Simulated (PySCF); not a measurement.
Geometries of 2 isomers of CH6F2Ge2, from PBE0-D3(BJ)/def2-SVP geometry optimisation, gas phase in PySCF. One conformer each, no zero-point energy, no frequencies.

Question: Which isomer lies lower at this level?
A.
```xyz
11
angstrom
F      1.464   -0.631   -1.683
Ge     1.566   -0.578    0.064
C      0.070    0.574    0.607
F     -0.164    0.325    1.956
Ge    -1.583    0.234   -0.429
H      2.954   -0.011    0.402
H      1.353   -2.010    0.575
H      0.350    1.635    0.492
H     -1.432    0.819   -1.840
H     -2.745    0.913    0.314
H     -1.827   -1.282   -0.498
```
B.
```xyz
11
angstrom
C     -1.801   -0.503    0.269
Ge    -0.288    0.632   -0.118
F     -0.347    1.976    0.990
F     -0.573    1.370   -1.672
Ge     1.979   -0.205   -0.127
H     -1.865   -1.313   -0.472
H     -1.697   -0.940    1.273
H     -2.721    0.098    0.229
H      2.095   -1.333   -1.165
H      2.930    0.943   -0.491
H      2.325   -0.755    1.266
```

Answer: B. That is `[CH3][Ge]([F])([F])[GeH3]`, 56.4 kcal/mol below the other.

```
                   SMILES              atoms numbered as above       E (Eh)  relative (kcal/mol)  relative (kJ/mol)  dipole (D)
[CH3][Ge]([F])([F])[GeH3]  [CH3:1][Ge:2]([F:3])([F:4])[GeH3:5]  -4394.03192                  0.0                0.0        3.15
  [F][GeH2][C@H](F)[GeH3]  [F:1][GeH2:2][C@H:3]([F:4])[GeH3:5]  -4393.94210                 56.4              235.8        0.94
```

Run times: of two timed runs behind this (PBE0-D3(BJ)/def2-SVP geometry optimisation; inputs of 11 atoms), the shorter needed 2 min of wall time and the longer 3.5 min, on one thread of Arm Neoverse V2 (where recorded). Some hosts were shared with other jobs, which can slow a run.
